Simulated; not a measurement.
Consider the formal exchange of groups at the Si–C bond: `CC[SiH2][AlH2]` + `C=C(F)C#CC` → `C=C(F)[SiH2][AlH2]` + `CC#CCC`.

Program: an electronic-structure code. Geometries: PBE0-D4/def2-TZVP. ΔE: electronic, gas phase. CBS: MP2 limit from def2 TZ/QZ plus the TZ coupled-cluster correction, frozen cores. DFT in def2-TZVPP. B3LYP here is the variant with VWN-RPA as its local correlation; programs differ in this. Each species was taken in one conformer, which may not be the lowest.

`CC[SiH2][AlH2]`:

Z-matrix (Å, degrees):
```
C
C 1 1.525
H 1 1.094 2 111.4
H 1 1.093 2 111.7 3 120.0
H 1 1.094 2 111.4 3 -119.9
Si 2 1.889 1 113.0 3 61.1
H 2 1.095 1 110.3 3 -60.4
H 2 1.095 1 110.4 3 -177.5
Al 6 2.459 2 113.7 1 -58.7
H 6 1.497 2 108.7 1 62.9
H 6 1.496 2 109.8 1 178.3
H 9 1.591 6 121.0 2 176.0
H 9 1.593 6 121.2 2 -4.3
```

`C=C(F)C#CC`:

Cartesian coordinates in Å:
```
C 2.169 1.136 0.730
C 1.007 0.641 1.134
F 0.685 0.673 2.440
C 0.010 0.050 0.319
C -0.845 -0.453 -0.362
C -1.872 -1.058 -1.182
H 2.862 1.566 1.441
H 2.427 1.109 -0.318
H -1.481 -1.927 -1.718
H -2.711 -1.390 -0.565
H -2.252 -0.347 -1.919
```

`C=C(F)[SiH2][AlH2]`:

Cartesian coordinates in Å:
```
C -0.581 -1.632 -0.753
C -0.262 -1.278 0.484
F -0.341 -2.211 1.463
Si 0.306 0.421 1.068
Al 0.411 2.024 -0.791
H -0.527 -0.907 -1.555
H -0.898 -2.642 -0.988
H -0.634 0.874 2.135
H 1.634 0.255 1.729
H 0.023 1.576 -2.266
H 0.869 3.521 -0.527
```

`CC#CCC`:

```xyz
13

C     2.698   -0.004   -0.474
C     1.248    0.048   -0.452
C     0.046    0.093   -0.439
C    -1.407    0.141   -0.394
C    -1.969   -0.138    0.997
H     3.052   -0.832   -1.094
H     3.101   -0.144    0.533
H     3.119    0.920   -0.877
H    -1.744    1.125   -0.739
H    -1.812   -0.584   -1.109
H    -1.670   -1.128    1.344
H    -1.602    0.595    1.717
H    -3.061   -0.092    0.986
```

```csv
level,ΔE (kJ/mol),difference from CCSD(T)/CBS
PBE-D4,12.0,9.9
r2SCAN-D4,12.2,10.1
PBE0-D4,9.2,7.1
B3LYP-D4,7.5,5.4
ωB97X-V,1.4,-0.7
ωB97M-V,2.7,0.6
B2PLYP,6.1,4.0
PBE,11.6,9.5
r2SCAN,12.1,10.0
PBE0,8.8,6.7
B3LYP,6.9,4.8
HF/def2-TZVPP,-4.3,-6.4
MP2/def2-TZVPP,7.9,5.8
SCS-MP2/def2-TZVPP,4.7,2.6
CCSD/def2-TZVPP,2.7,0.6
CCSD(T)/def2-TZVPP,4.7,2.6
HF/def2-QZVPP,-4.9,-7.0
MP2/def2-QZVPP,6.2,4.1
SCS-MP2/def2-QZVPP,3.1,1.0
HF/CBS(def2),-5.0,-7.1
MP2/CBS(def2),5.3,3.2
CCSD/CBS(def2),0.1,-2.0
CCSD(T)/CBS,2.1,0
```

Largest T1 diagnostic among the species: 0.013.

In def2-TZVPP, CCSD(T) changes the Hartree–Fock value by +9.0 kJ/mol (the triples alone add +2.0 kJ/mol) and MP2 changes it by +12.3 kJ/mol.

CCSD(T)/CBS has its own doubt, a few kJ/mol and more with outer-core shells, so smaller differences from it don't rank the levels.

Wall-clock times of runs on species here (11 to 13 atoms): PBE-D4/def2-TZVPP single point (4 runs), 2.1 to 2.9 s each; r2SCAN-D4/def2-TZVPP single point (4 runs), 3.3 to 5.5 s each; B97M-V/def2-TZVPP single point, 5.5 s; wB97M-V/def2-TZVPP single point (4 runs), 7 to 13 s each; PBE0-D4/def2-TZVP relaxation (4 runs), 17 s to 2.4 min each; PBE0-D4/def2-TZVP vibrational analysis, 2.7 min. They ran on 4 threads of Arm Neoverse V1 or Intel Xeon Platinum 8488C. The hosts were shared, so the times are rough. The program was a development build.
